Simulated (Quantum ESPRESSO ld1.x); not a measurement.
The fermium ion Fm76+, 24 electrons, occupied as [Ar] 3d6 (the NIST ground configuration).

Method: Dirac Kohn-Sham, PBEsol, spin-unpolarised, spherical densities, point nucleus; open shells are shared between the two j in proportion to 2j + 1; computed with ld1.x of Quantum ESPRESSO 7.5.

Energy parts (eV):
total: -775082
kinetic: 1046537
electron-nucleus: -1902871
Hartree: 89991
exchange-correlation: -8740

Orbitals (lengths in bohr, moments of r in powers of bohr):
\begin{tabular}{lrrr}
orbital & occ. & eigenvalue (eV) & <r> \\ \hline
1s1/2 & 2 & -148611 & 0.01196 \\
2s1/2 & 2 & -33426.9 & 0.04916 \\
2p1/2 & 2 & -32544.6 & 0.03931 \\
2p3/2 & 4 & -26635.6 & 0.05056 \\
3s1/2 & 2 & -12541.2 & 0.1250 \\
3p1/2 & 2 & -12179.2 & 0.1164 \\
3p3/2 & 4 & -10668.3 & 0.1344 \\
3d3/2 & 2.4 & -10178.8 & 0.1145 \\
3d5/2 & 3.6 & -9876.93 & 0.1197 \\
4s1/2 & 0 & -6411.81 & 0.2424 \\
4p1/2 & 0 & -6253.89 & 0.2359 \\
4p3/2 & 0 & -5688.14 & 0.2606 \\
\end{tabular}

The highest occupied level is 3d5/2 at -9876.9 eV. The density falls to 0.001 e/bohr^3 at r = 0.45 bohr. Summed over all electrons, <r^2> = 0.2708 bohr^2, which gives a Langevin (diamagnetic) susceptibility term of -0.215 x 10^-6 cm^3/mol. For comparison, the ionisation energy in NIST's Atomic Spectra Database is 9970 eV (theoretical). In exact Kohn-Sham theory the highest level is minus the ionisation energy, but local and semilocal functionals leave it too shallow, through self-interaction and a potential that decays too fast; potentials with the right tail come closer.

Beside tabulated values, note that spin-unpolarised runs miss the spin-polarisation part of the exchange energy of open shells.

Run time: the calculation behind this took 0.64 s of wall time on one thread (processor not recorded).
